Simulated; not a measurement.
The same substitution along the group B, Al, Ga.

Program: an electronic-structure code. Geometries: PBE0-D4/def2-TZVP. ΔE: electronic, gas phase. CCSD(T)/CBS adds triple-zeta CCSD(T) − MP2 to the extrapolated MP2 energy (def2 sets, frozen cores). This one scheme is used for every species. Functionals use def2-TZVPP. For Br, Ga outer-core shells are correlated without core-valence functions, which leaves a few kJ/mol of doubt a bond. Scalar relativity is left out up to krypton. One conformer a species, not always the lowest. Close contacts that the SMILES don't draw, and that count in the energies: Br···B 2.47 Å in `CBCBr`; S···B 2.15 Å in `CBCS`; S···Al 2.50 Å in `[CH3][AlH][CH2]S`; Br···Ga 2.83 Å in `[CH3][GaH][CH2]Br`.

```tsv
reaction	ωB97M-V (kcal/mol)
`CBCBr` + H₂S → `CBCS` + HBr	-2.6
`[CH3][AlH][CH2]Br` + H₂S → `[CH3][AlH][CH2]S` + HBr	-5.7
`[CH3][GaH][CH2]Br` + H₂S → `[CH3][GaH][CH2]S` + HBr	-0.9
```

Question: Give the CCSD(T)/CBS values in the same order. (Estimate.)

Answer: The calculation gave: -1.8, -5.1, -0.6 kcal/mol.

Largest T1 diagnostic: 0.012, for `[CH3][GaH][CH2]S`.

Wall times of runs on species here (2 to 11 atoms): PBE0-D4/def2-TZVPP single point (8 runs), 0.25 to 6.5 s each; CCSD(T)/def2-TZVPP single point (8 runs), 0.3 s to 9.5 min each. They ran on 2 to 4 threads of AMD EPYC 7R13 or Arm Neoverse V1 (where recorded). Some hosts were shared, so the times are rough. The program was a development build.
